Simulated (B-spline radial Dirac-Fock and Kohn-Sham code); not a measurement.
# Compton profile of Am⁶³⁺

System: Am⁶³⁺, configuration [Ar] 3d10 4s2 4p2.

Input of the calculation (task.json; shells as n, l, electrons):

```json
{"items": [{
  "Z": 95,
  "q": 63,
  "cfg": [[1, 0, 2], [2, 0, 2], [2, 1, 6], [3, 0, 2], [3, 1, 6], [3, 2, 10], [4, 0, 2], [4, 1, 2]],
  "A": 243,
  "rrms": 5.9048,
  "do": ["scatter"],
  "s": [0.0, 0.05, 0.1, 0.15, 0.2, 0.25, 0.3, 0.35, 0.4, 0.45, 0.5, 0.6, 0.7, 0.8, 0.9, 1.0, 1.1, 1.2, 1.4, 1.6, 1.8, 2.0, 2.5, 3.0, 3.5, 4.0, 5.0, 6.0],
  "pz": [0, 0.1, 0.2, 0.3, 0.4, 0.5, 0.6, 0.8, 1.0, 1.2, 1.4, 1.6, 1.8, 2.0, 2.5, 3.0, 4.0, 5.0, 7.0, 10.0, 15.0, 20.0, 30.0, 40.0, 60.0, 100.0],
  "hv_scatter": [1000, 2000, 5000, 8047.8, 10000, 20000, 30000, 100000]
}]}
```

Launch: `python xray_run.py task.json out`

These are calculated numbers from a radial B-spline solver; the model is the impulse approximation on Dirac-Fock orbitals of the configuration average with a finite nucleus. pz is in atomic units of momentum; subshell profiles are per electron, for a selection of subshells; open shells are spread over both j values by their weights.

```
 pz   J total   J 3s1/2   J 4p1/2   J 4p3/2
  0    0.9928    0.0539    0.0579    0.0620
0.5    0.9901    0.0537    0.0579    0.0620
0.6    0.9890    0.0536    0.0579    0.0620
0.8    0.9860    0.0534    0.0579    0.0620
  1    0.9822    0.0531    0.0579    0.0620
1.2    0.9777    0.0528    0.0578    0.0619
1.4    0.9724    0.0524    0.0578    0.0618
1.6    0.9663    0.0520    0.0577    0.0617
1.8    0.9596    0.0515    0.0576    0.0615
  2    0.9522    0.0509    0.0574    0.0613
2.5    0.9312    0.0493    0.0567    0.0603
  3    0.9070    0.0474    0.0556    0.0588
  4    0.8528    0.0429    0.0517    0.0535
  5    0.7957    0.0378    0.0456    0.0455
  7    0.6908    0.0271    0.0294    0.0265
 10    0.5698    0.0140    0.0107   0.00924
 15    0.3990   0.00511   0.00577   0.00664
 20    0.2606   0.00436   0.00408   0.00336
 30    0.1178   0.00269  0.000579  0.000546
 40   0.05977  0.000789  0.000358  0.000487
 60   0.02050  0.000139  0.000210  0.000167
100  0.005072  9.41e-05  3.22e-05  1.30e-05
```

J(0) = 0.9928. The 4s1/2 subshell gives the largest part, 18 %.

Mean momentum ⟨p⟩ by subshell (a.u.): 1s1/2 119, 2s1/2 42.2, 2p1/2 54.5, 2p3/2 43.0, 3s1/2 21.3, 3p1/2 25.2, 3p3/2 21.9, 3d3/2 26.1, 3d5/2 25.2, 4s1/2 13.3, 4p1/2 14.9, 4p3/2 13.7.
